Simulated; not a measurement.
`BC[SiH](N)Cl`: the same geometry under several functionals.

```yaml
crystal:
  periodic: [false, false, false]
  atoms:
    - {symbol: B, position_ang: [-0.542738, 1.803120, 0.875093]}
    - {symbol: C, position_ang: [-0.734142, 0.290039, 0.656492]}
    - {symbol: Si, position_ang: [0.682244, -0.375445, -0.365729]}
    - {symbol: N, position_ang: [0.376492, -2.002444, -0.765097]}
    - {symbol: Cl, position_ang: [0.903627, 0.868106, -2.016513]}
    - {symbol: H, position_ang: [0.222779, 2.196090, 1.709055]}
    - {symbol: H, position_ang: [-1.117860, 2.604922, 0.200486]}
    - {symbol: H, position_ang: [-1.650063, 0.024383, 0.118880]}
    - {symbol: H, position_ang: [-0.653941, -0.298836, 1.577739]}
    - {symbol: H, position_ang: [1.981364, -0.322509, 0.337701]}
    - {symbol: H, position_ang: [1.121612, -2.568912, -1.139301]}
    - {symbol: H, position_ang: [-0.512476, -2.273815, -1.154606]}
basis:
  gaussian: {orbitals: def2-TZVPP}
hamiltonian: {xc: {name: B3LYP}, dispersion: d4}
output: {forces: true, orbitals: {seedname: orbitals}}
```

```sh
$ dft run in.yaml --threads 4 --pin off --events-out ev --progress --plain --max-ram 10444MiB
```

It prints (some lines left out):

```
Functional definition: B3LYP
1521 factors; their error is unknown
mean field evaluation 1: about -23710.0202 eV, gradient 8.1e1 eV
mean field evaluation 2: about -23695.2311 eV, gradient 1.1e2 eV
mean field evaluation 4: about -23723.0480 eV, gradient 7.2e0 eV
mean field evaluation 8: about -23723.1866 eV, gradient 4.0e-1 eV
mean field evaluation 16: about -23723.1868 eV, gradient 5.4e-5 eV
mean field -23723.18675364 eV, -871.8110330426 hartree, gradient 5.4e-5 eV, S^2 0.000000; 0 other end points of the search recorded, 0 dependent functions left out
reference -23723.18705583 eV, -871.8110441479 hartree; 28, 28 occupied and 247, 247 virtual orbitals, 1521 factors
Total energy: -23723.65238781 eV, -871.8281447828 hartree
Atom 0 at    -0.542738     1.803120     0.875093 Å, force    -0.027627     0.178031     0.053808 eV/Å
Atom 1 at    -0.734142     0.290039     0.656492 Å, force    -0.052300    -0.030261     0.048038 eV/Å
Atom 2 at     0.682244    -0.375445    -0.365729 Å, force     0.177132    -0.061907     0.171291 eV/Å
Atom 3 at     0.376492    -2.002444    -0.765097 Å, force    -0.001076    -0.074268    -0.038209 eV/Å
Atom 4 at     0.903627     0.868106    -2.016513 Å, force     0.027756     0.127768    -0.184343 eV/Å
Atom 5 at     0.222779     2.196090     1.709055 Å, force    -0.081284    -0.035741    -0.094485 eV/Å
Atom 6 at    -1.117860     2.604922     0.200486 Å, force     0.068003    -0.083543     0.080509 eV/Å
Atom 7 at    -1.650063     0.024383     0.118880 Å, force     0.037125     0.010527     0.053507 eV/Å
Atom 8 at    -0.653941    -0.298836     1.577739 Å, force    -0.042275     0.039050    -0.045102 eV/Å
Atom 9 at     1.981364    -0.322509     0.337701 Å, force    -0.088999    -0.008296    -0.037705 eV/Å
Atom 10 at     1.121612    -2.568912    -1.139301 Å, force    -0.017314    -0.030733    -0.004871 eV/Å
Atom 11 at    -0.512476    -2.273815    -1.154606 Å, force     0.000861    -0.030627    -0.002438 eV/Å
Dipole moment:    -0.157577    -0.526069     0.057442 e Å
```

Hardware: 4 threads of an Arm Neoverse V2 on a shared host. Wall time 4.8 s, peak host memory 0.87 GiB.

Changing it to `hamiltonian: {xc: {name: B2PLYP}}` and no forces (abridged; 5.5 s):

```
Functional definition: B2PLYP
mean field evaluation 16: about -23704.9782 eV, gradient 1.3e-4 eV
mean field -23704.97816923 eV, -871.1418799080 hartree, gradient 5.9e-6 eV, S^2 0.000000
13 core orbitals not correlated: weight in the atoms' cores, before any rotation towards them, 1.000 or more for the frozen orbitals, at most 0.000 for the correlated occupied ones
second order -26.44026204 eV of doubles, -0.00000000 eV of singles
Total energy: -23712.11723114 eV, -871.4042355940 hartree
```

The same input with `hamiltonian: {xc: {name: wB97M-V}}` (abridged; 12 s):

```
Functional definition: wB97M-V
mean field evaluation 16: about -23719.0666 eV, gradient 2.0e-4 eV
mean field -23719.06663458 eV, -871.6596214599 hartree, gradient 6.9e-5 eV, S^2 0.000000
Total energy: -23719.06669135 eV, -871.6596235462 hartree
Atom 0 force     0.011117     0.172722     0.026093 eV/Å
Atom 1 force    -0.009539    -0.103368    -0.018207 eV/Å
Atom 2 force     0.134065     0.045176     0.169116 eV/Å
Atom 3 force    -0.001577    -0.040466    -0.040653 eV/Å
Atom 4 force    -0.007489     0.024400    -0.030259 eV/Å
Atom 5 force    -0.089374    -0.052034    -0.106740 eV/Å
Atom 6 force     0.075640    -0.104069     0.083161 eV/Å
Atom 7 force     0.059355     0.020744     0.038311 eV/Å
Atom 8 force    -0.012963     0.048034    -0.059095 eV/Å
Atom 9 force    -0.147001    -0.004439    -0.076444 eV/Å
Atom 10 force    -0.031129     0.000356     0.007441 eV/Å
Atom 11 force     0.018894    -0.007055     0.007275 eV/Å
Dipole moment:    -0.161531    -0.525357     0.054948 e Å
```

The same input with `hamiltonian: {xc: pbe0, dispersion: d4}` and no forces (abridged; 3.2 s):

```
Functional definition: PBE0
mean field evaluation 16: about -23710.3185 eV, gradient 4.1e-5 eV
mean field -23710.31846925 eV, -871.3381323137 hartree, gradient 4.1e-5 eV, S^2 0.000000
Total energy: -23710.56393666 eV, -871.3471530747 hartree
```

B3LYP takes the VWN-RPA correlation (the form of Gaussian; ORCA's B3LYP/G).
